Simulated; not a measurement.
The tellurium ion Te4+, 48 electrons, occupied as [Kr] 4d10 5s2.

Method: scalar-relativistic Kohn-Sham, exchange-only r2SCAN, spin-polarised, spherical densities, finite nucleus; meta-GGA in the generalised Kohn-Sham scheme; Fermi nuclear charge, rms radius 4.7423 fm; computed with a radial shooting solver on a logarithmic mesh with Libxc functionals.

Energy parts (hartree):
total: -6789.18959
kinetic: 7116.04712
electron-nucleus: -16351.13725
Hartree: 2618.08239
exchange: -172.18184

Orbitals (lengths in bohr, moments of r in powers of bohr; r(max) is where P^2 peaks):
orbital  occ.  eigenvalue (hartree)   r(max)      <r^4>
1s          2             -1166.022  0.01794  2.877e-06
2s          2             -180.7688   0.1013  0.0004930
2p          6             -162.3175  0.08125  0.0003563
3s          2             -37.47975   0.2922    0.02124
3p          6             -31.43453   0.2860    0.02243
3d         10             -22.30924   0.2383    0.01996
4s          2              -7.76039   0.7022     0.6461
4p          6              -5.87210   0.7385     0.8966
4d         10              -3.09939   0.8092      1.977
5s          2              -1.91439    1.717      22.65

The highest occupied level is 5s at -52.093 eV. The electron density at the nucleus is 2.349e+05 e/bohr^3 (large components only). Summed over all electrons, <r^2> = 26.74 bohr^2, which gives a Langevin (diamagnetic) susceptibility term of -21.2 x 10^-6 cm^3/mol.

Timing: the calculation behind this took 0.2 s (wall time) on one thread of Intel Xeon Platinum 8559C. The host was shared with other jobs, which can slow a run.
